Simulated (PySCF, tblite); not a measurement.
Isomers of C7H9O (doublet state). Calculated harmonic vibrations of the isolated species, GFN2-xTB (tblite), most abundant isotopes, no scaling. This tight-binding method is rough: wavenumbers can miss measured ones by several per cent, in bad cases by 10 to 20. One conformer each. Open shells enter through the occupations alone, without spin polarisation, and single modes of such species can be off by tens of per cent.

Electronic energies: B3LYP/pcH-1 single points on the GFN2-xTB geometries (PySCF, gas phase).

```
                              SMILES  electronic energy, lowest = 0 (kcal/mol)
O[CH][C@]12C[C@@H]3[C@H](C1)[C@@H]32                                      36.1
OC[C@@]12[CH][C@H]3[C@@H](C1)[C@H]32                                      46.5
     OC[C@@]12C[C]3[C@@H](C1)[C@H]32                                      56.3
           O[C@@H]1C[C]2CC=C[C@@H]21                                       9.9
      O[C@@H]1[C@H]2[CH]C[C@@H]1C=C2                                       0.0
```

Task: How do GFN2-xTB zero-point energies change the relative energies?

Result: 
```tsv
SMILES	ZPE (kcal/mol)	of it from modes above 1550 cm⁻¹	electronic (kcal/mol)	with ZPE, lowest = 0 (kcal/mol)	lowest mode (cm⁻¹)	rings
O[C@@H]1[C@H]2[CH]C[C@@H]1C=C2	87.3	42.0	0.0	0.0	231	2
O[C@@H]1C[C]2CC=C[C@@H]21	87.2	41.5	9.9	9.8	76	2
O[CH][C@]12C[C@@H]3[C@H](C1)[C@@H]32	87.0	39.9	36.1	35.8	44	3
OC[C@@]12[CH][C@H]3[C@@H](C1)[C@H]32	86.7	39.8	46.5	45.9	59	3
OC[C@@]12C[C]3[C@@H](C1)[C@H]32	87.7	39.5	56.3	56.8	66	3
```

The zero-point energies span 1.0 kcal/mol, from `OC[C@@]12[CH][C@H]3[C@@H](C1)[C@H]32` to `OC[C@@]12C[C]3[C@@H](C1)[C@H]32`. The order is unchanged.

Task: And how do the electronic energies of GFN2-xTB itself compare?

Result: `O[C@@H]1[C@H]2[CH]C[C@@H]1C=C2` 0.0; `O[C@@H]1C[C]2CC=C[C@@H]21` 9.7; `O[CH][C@]12C[C@@H]3[C@H](C1)[C@@H]32` 23.0; `OC[C@@]12[CH][C@H]3[C@@H](C1)[C@H]32` 35.2; `OC[C@@]12C[C]3[C@@H](C1)[C@H]32` 44.2 kcal/mol, lowest = 0. Against the energies above, taken from the same isomer `O[C@@H]1[C@H]2[CH]C[C@@H]1C=C2`, the largest difference is 13.1 kcal/mol.

Task: What do entropy and thermal enthalpy add at 298.15 K and 1 bar (rigid rotor, harmonic oscillator, one conformer each)?

Result: 
| SMILES | point group | symmetry number | S (cal/(mol K)) | H − H(0) (kcal/mol) | ZPE + H − H(0) − TS (kcal/mol) |
| --- | --- | --- | --- | --- | --- |
| O[C@@H]1[C@H]2[CH]C[C@@H]1C=C2 | C1 | 1 | 80.6 | 4.76 | 68.0 |
| O[C@@H]1C[C]2CC=C[C@@H]21 | C1 | 1 | 83.6 | 4.99 | 67.2 |
| O[CH][C@]12C[C@@H]3[C@H](C1)[C@@H]32 | C1 | 1 | 85.1 | 5.10 | 66.7 |
| OC[C@@]12[CH][C@H]3[C@@H](C1)[C@H]32 | C1 | 1 | 84.9 | 5.13 | 66.6 |
| OC[C@@]12C[C]3[C@@H](C1)[C@H]32 | C1 | 1 | 83.9 | 4.98 | 67.7 |

S holds R ln(2S + 1) for the spin.

Wall time of the runs with 17 atoms in the input: PySCF (5 runs), 1.8 to 2.8 min each. They ran on one thread of AMD EPYC or Intel Xeon at 2.5 GHz. Each time covers all that its run computed. The hosts were shared with other jobs.
